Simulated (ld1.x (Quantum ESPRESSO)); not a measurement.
## Pseudopotential generation for chlorine (Cl): RRKJ, PBEsol, scalar-relativistic.

The input file (ld1.x (Quantum ESPRESSO) 7.5):

```
&input
   title='Cl', zed=17., rel=1, dft='PBESOL', iswitch=3,
   config='[Ne] 3s2 3p5 3d-2',
   nld=3, rlderiv=1.25, eminld=-4.0, emaxld=5.0, deld=0.02
 /
 &inputp
   pseudotype=2, tm=.false., rho0=0.02, lloc=-2, rcloc=0.90,
   nlcc=.true., new_core_ps=.true., rcore=0.85,
   file_pseudopw='Cl.UPF', file_wfcaegen='ae.wfc', file_wfcncgen='nc.wfc', file_beta='beta', file_chi='chi'
 /
3
3S  1  0   2.00   0.00  1.15  1.15  0.0
3P  2  1   5.00   0.00  1.15  1.15  0.0
3D  3  2  -2.00   0.15  1.15  1.15  0.0
 &test
   configts(1)='3s2 3p5'
 /
```

Command:

```bash
ld1.x < Cl.in > Cl.out
```

Output (shortened: banner, matrices, multipoles, cross overlaps and the repeated all-electron block are left out):

```
Program LD1 v.7.5
     --------------------------- All-electron run ----------------------------

     Cl
     scalar relativistic calculation

     atomic number is 17.00
     dft =PBESOL   lsd =0 sic =0 latt =0  beta=0.20 tr2=1.0E-14
     Exchange-correlation= PBESOL
                           (   1   4  10   8   0   0   0)
     mesh =1157 r(mesh) = 101.16842 a.u. xmin = -7.00 dx = 0.01250
     1 Ry =  13.60569312 eV, c = 137.03599908

     n l     nl                  e(Ry)          e(Ha)          e(eV)
     1 0     1S 1( 2.00)      -201.8877      -100.9439     -2746.8221
     2 0     2S 1( 2.00)       -18.5357        -9.2678      -252.1910
     2 1     2P 1( 6.00)       -14.0691        -7.0346      -191.4200
     3 0     3S 1( 2.00)        -1.5154        -0.7577       -20.6182
     3 1     3P 1( 5.00)        -0.6293        -0.3146        -8.5614

     final scf error:  6.6E-15 reached in  21 iterations

     Etot =    -921.482478 Ry,    -460.741239 Ha,  -12537.407812 eV

     Ekin =     925.459962 Ry,     462.729981 Ha,   12591.524236 eV
     Encl =   -2198.997510 Ry,   -1099.498755 Ha,  -29918.885304 eV
     Eh   =     406.773187 Ry,     203.386593 Ha,    5534.431147 eV
     Exc  =     -54.718116 Ry,     -27.359058 Ha,    -744.477891 eV

     normalization and overlap integrals

     s(1S/1S) =  1.000000  <r> =   0.0911  <r2> =    0.0112  r(max) =   0.0596
     s(2S/2S) =  1.000000  <r> =   0.4448  <r2> =    0.2351  r(max) =   0.3603
     s(2P/2P) =  1.000000  <r> =   0.4073  <r2> =    0.2067  r(max) =   0.3025
     s(3S/3S) =  1.000000  <r> =   1.5369  <r2> =    2.7512  r(max) =   1.2735
     s(3P/3P) =  1.000000  <r> =   1.8431  <r2> =    4.0978  r(max) =   1.4252

     ------------------------ End of All-electron run ------------------------

     --------------------- Generating NC pseudopotential ---------------------

      Generating local potential from pseudized AE potential:
      Matching radius rcloc =   0.9000
      Enforcing V''(0)=0 (lloc=-2)

      Local pseudo, rcloc= 0.897 Estimated cut-off energy=    37.71 Ry

      Computing core charge for nlcc:

       r > 0.85 : true rho core
      Core charge pseudized with two Bessel functions
      Integrated core pseudo-charge :   4.33

      Wfc   3S  rcut= 1.152  Estimated cut-off energy=       32.15 Ry
      Using 4 Bessel functions for this wfc, rho(0) = 0.020
      This function has    0 nodes for 0 < r <    1.152

      Wfc   3P  rcut= 1.152  Estimated cut-off energy=      128.64 Ry
      This function has    0 nodes for 0 < r <    1.152

      Wfc   3D  rcut= 1.152  Estimated cut-off energy=      169.84 Ry
      This function has    0 nodes for 0 < r <    1.152

     ------------------- End of pseudopotential generation -------------------

     Computing logarithmic derivative in   1.24989
     Computing logarithmic derivative in   1.24989
     Computing the partial wave expansion
     R is outside the sphere for l=    0 j= 0.00
     R is outside the sphere for l=    1 j= 0.00
     R is outside the sphere for l=    2 j= 0.00

     ---------------------- Testing the pseudopotential ----------------------

     Cl
     scalar relativistic calculation

     atomic number is 17.00   valence charge is  7.00
     dft =PBESOL   lsd =0 sic =0 latt =0  beta=0.20 tr2=1.0E-14
     mesh =1157 r(mesh) = 101.16842 xmin = -7.00 dx = 0.01250

     n l     nl             e AE (Ry)        e PS (Ry)    De AE-PS (Ry)
     1 0     3S   1( 2.00)       -1.51541       -1.51543        0.00002
     2 1     3P   1( 5.00)       -0.62925       -0.62925        0.00000

     eps = 4.1E-17  iter =  4

     Etot =    -921.482478 Ry,    -460.741239 Ha,  -12537.407812 eV
     Etotps =   -39.454630 Ry,     -19.727315 Ha,    -536.807586 eV

     Ekin =      10.865109 Ry,       5.432554 Ha,     147.827337 eV
     Encl =     -65.504592 Ry,     -32.752296 Ha,    -891.235371 eV
     Ehrt =      25.283537 Ry,      12.641768 Ha,     344.000040 eV
     Ecxc =     -15.607487 Ry,      -7.803743 Ha,    -212.350674 eV
     (Ecc =      -9.537124 Ry,      -4.768562 Ha,    -129.759188 eV)
     Epseu=       5.508803 Ry,       2.754401 Ha,      74.951082 eV

     ---------------------- End of pseudopotential test ----------------------
```

Generation and configuration tests took about 0.78 s on one core of a shared server CPU.

Transferability test of the new file with ld1.x, input:

```
&input
   title='Cl', zed=17., rel=1, dft='PBESOL', iswitch=2,
   config='[Ne] 3s2 3p5 3d-2'
 /
 &test
   file_pseudo='Cl.UPF', nconf=8,
   configts(1)='3s2 3p5',
   configts(2)='3s2 3p4',
   configts(3)='3s2 3p3',
   configts(4)='3s2 3p2',
   configts(5)='3s2 3p1',
   configts(6)='3s2 3p5.3',
   configts(7)='3s1 3p5',
   configts(8)='3s2 3p4.5'
 /
```

```bash
ld1.x < Cl.test.in > Cl.test.out
```

Pseudopotential blocks of its output, shortened (energy terms left out):

```
     ---------------------- Testing the pseudopotential ----------------------

     n l     nl             e AE (Ry)        e PS (Ry)    De AE-PS (Ry)
     1 0     3S   1( 2.00)       -1.51541       -1.51543        0.00002
     2 1     3P   1( 5.00)       -0.62925       -0.62925        0.00000

     eps = 4.7E-15  iter = 23

     Etot =    -921.482478 Ry,    -460.741239 Ha,  -12537.407812 eV
     Etotps =   -39.454629 Ry,     -19.727314 Ha,    -536.807574 eV

     ---------------------- End of pseudopotential test ----------------------

          ---------------------- Testing the pseudopotential ----------------------

     n l     nl             e AE (Ry)        e PS (Ry)    De AE-PS (Ry)
     1 0     3S   1( 2.00)       -2.35258       -2.35128       -0.00130
     2 1     3P   1( 4.00)       -1.42444       -1.42340       -0.00103

     eps = 1.5E-15  iter = 16

     Etot =    -920.465589 Ry,    -460.232794 Ha,  -12523.572332 eV
     Etotps =   -38.438074 Ry,     -19.219037 Ha,    -522.976635 eV
     dEtot_ae =       1.016889 Ry
     dEtot_ps =       1.016555 Ry,   Delta E=       0.000334 Ry

     ---------------------- End of pseudopotential test ----------------------

          ---------------------- Testing the pseudopotential ----------------------

     n l     nl             e AE (Ry)        e PS (Ry)    De AE-PS (Ry)
     1 0     3S   1( 2.00)       -3.29449       -3.29040       -0.00409
     2 1     3P   1( 3.00)       -2.32496       -2.32144       -0.00352

     eps = 8.4E-16  iter = 11

     Etot =    -918.598883 Ry,    -459.299442 Ha,  -12498.174506 eV
     Etotps =   -36.573365 Ry,     -18.286682 Ha,    -497.605975 eV
     dEtot_ae =       2.883595 Ry
     dEtot_ps =       2.881264 Ry,   Delta E=       0.002330 Ry

     ---------------------- End of pseudopotential test ----------------------

          ---------------------- Testing the pseudopotential ----------------------

     n l     nl             e AE (Ry)        e PS (Ry)    De AE-PS (Ry)
     1 0     3S   1( 2.00)       -4.32060       -4.31202       -0.00857  !
     2 1     3P   1( 2.00)       -3.31202       -3.30418       -0.00784  !

     eps = 9.0E-16  iter = 13

     Etot =    -915.787193 Ry,    -457.893597 Ha,  -12459.919519 eV
     Etotps =   -33.767000 Ry,     -16.883500 Ha,    -459.423441 eV
     dEtot_ae =       5.695284 Ry
     dEtot_ps =       5.687629 Ry,   Delta E=       0.007656 Ry

     ---------------------- End of pseudopotential test ----------------------

          ---------------------- Testing the pseudopotential ----------------------

     n l     nl             e AE (Ry)        e PS (Ry)    De AE-PS (Ry)
     1 0     3S   1( 2.00)       -5.41617       -5.40168       -0.01448  !
     2 1     3P   1( 1.00)       -4.37186       -4.35783       -0.01403  !

     eps = 7.8E-15  iter =  7

     Etot =    -911.951001 Ry,    -455.975501 Ha,  -12407.725466 eV
     Etotps =   -29.941352 Ry,     -14.970676 Ha,    -407.372848 eV
     dEtot_ae =       9.531477 Ry
     dEtot_ps =       9.513277 Ry,   Delta E=       0.018200 Ry

     ---------------------- End of pseudopotential test ----------------------

          ---------------------- Testing the pseudopotential ----------------------

     n l     nl             e AE (Ry)        e PS (Ry)    De AE-PS (Ry)
     1 0     3S   1( 2.00)       -1.28992       -1.29010        0.00019
     2 1     3P   1( 5.30)       -0.41595       -0.41605        0.00011

     eps = 6.8E-15  iter = 21

     Etot =    -921.638910 Ry,    -460.819455 Ha,  -12539.536175 eV
     Etotps =   -39.611094 Ry,     -19.805547 Ha,    -538.936392 eV
     dEtot_ae =      -0.156432 Ry
     dEtot_ps =      -0.156465 Ry,   Delta E=       0.000033 Ry

     ---------------------- End of pseudopotential test ----------------------

          ---------------------- Testing the pseudopotential ----------------------

     n l     nl             e AE (Ry)        e PS (Ry)    De AE-PS (Ry)
     1 0     3S   1( 1.00)       -2.39960       -2.39776       -0.00184
     2 1     3P   1( 5.00)       -1.46547       -1.46413       -0.00134

     eps = 7.4E-15  iter = 15

     Etot =    -919.534429 Ry,    -459.767215 Ha,  -12510.903260 eV
     Etotps =   -37.507289 Ry,     -18.753644 Ha,    -510.312663 eV
     dEtot_ae =       1.948049 Ry
     dEtot_ps =       1.947340 Ry,   Delta E=       0.000709 Ry

     ---------------------- End of pseudopotential test ----------------------

          ---------------------- Testing the pseudopotential ----------------------

     n l     nl             e AE (Ry)        e PS (Ry)    De AE-PS (Ry)
     1 0     3S   1( 2.00)       -1.91910       -1.91861       -0.00048
     2 1     3P   1( 4.50)       -1.01205       -1.01168       -0.00037

     eps = 3.8E-15  iter = 18

     Etot =    -921.073510 Ry,    -460.536755 Ha,  -12531.843527 eV
     Etotps =   -39.045711 Ry,     -19.522855 Ha,    -531.243956 eV
     dEtot_ae =       0.408967 Ry
     dEtot_ps =       0.408918 Ry,   Delta E=       0.000049 Ry

     ---------------------- End of pseudopotential test ----------------------
```
